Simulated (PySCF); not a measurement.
Isomers of C6H13OP, from PBE0-D3(BJ)/def2-SVP geometry optimisation, gas phase in PySCF 2.14.0. One conformer each, no zero-point energy, no frequencies.

Task: Which is lowest in electronic energy at this level?
A. `[CH2:1]=[CH:2][CH2:3][P@@:4]([CH3:5])(=[O:6])[CH2:7][CH3:8]` with C1–C2–C3–P4 118°, C2–C3–P4–C5 -69°, C3–P4–C7–C8 -74°: A = 2660, B = 1065, C = 975.2 MHz, dipole 3.84 D
B. `[CH3:1][C@H:2]1[CH2:3][CH2:4][P@H:5](=[O:6])[CH2:7][CH2:8]1` with C1–C2–C3–C4 -175°, C2–C3–C4–P5 -58°, C3–C4–P5–O6 176°, C4–P5–C7–C8 -48°: A = 3715, B = 1103, C = 912.3 MHz, dipole 4.53 D
C. `[CH3:1][C@@H:2]1[CH2:3][CH2:4][P@@H:5](=[O:6])[C@@H:7]1[CH3:8]` with C1–C2–C3–C4 -177°, C2–C3–C4–P5 33°, C3–C4–P5–O6 -133°, C4–P5–C7–C8 105°: A = 2621, B = 1357, C = 1114 MHz, dipole 4.30 D

Result: B. That is `O=[P@H]1CC[C@@H](CC1)C`, 5.5 kcal/mol below the next.

```tsv
SMILES	mapped SMILES	E (Eh)	relative (kcal/mol)	relative (kJ/mol)	dipole (D)
C[C@H]1CC[P@H](=O)CC1	[CH3:1][C@H:2]1[CH2:3][CH2:4][P@H:5](=[O:6])[CH2:7][CH2:8]1	-652.26228	0.0	0.0	4.53
C[C@@H]1CC[P@@H](=O)[C@@H]1C	[CH3:1][C@@H:2]1[CH2:3][CH2:4][P@@H:5](=[O:6])[C@@H:7]1[CH3:8]	-652.25359	5.5	22.8	4.30
C=CC[P@@](C)(=O)CC	[CH2:1]=[CH:2][CH2:3][P@@:4]([CH3:5])(=[O:6])[CH2:7][CH3:8]	-652.23589	16.6	69.3	3.84
```

As drawn, the highest has a C=C bond outside aromatic rings, which the lowest lacks.

Run times: 3 timed runs behind this (PBE0-D3(BJ)/def2-SVP geometry optimisation; inputs of 21 atoms) took 97 s to 2.1 min of wall time each, on one thread of Arm Neoverse N1 or Arm Neoverse V2. The hosts were shared with other jobs, which can slow a run.
